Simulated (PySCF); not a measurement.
PySCF input:

```python
from pyscf import gto, scf, dft

mol = gto.M(
    atom='''
    Sn    0.00977870   -0.00779143    0.36180530
    F     0.71090659    1.33897926   -0.99659424
    F    -0.76523270   -1.29569354   -1.01343518
    ''',
    basis='def2-tzvpd',
    ecp='def2-tzvp',
    charge=-1,
    spin=1,
    verbose=4,
)

mf = scf.UHF(mol).density_fit(auxbasis='def2-universal-jkfit')
mf.conv_tol = 1e-9
mf.max_cycle = 100
mf.max_memory = 1500
mf.kernel()
if not mf.converged:
    mf = mf.newton()
    mf.kernel(mf.make_rdm1())
for _ in range(2):
    mo, _, stable, _ = mf.stability(return_status=True)
    if stable:
        break
    mf.kernel(mf.make_rdm1(mo, mf.mo_occ))
mf.analyze()
```

What final total energy does it print?

-412.43381 Eh (HF/def2-TZVPD).
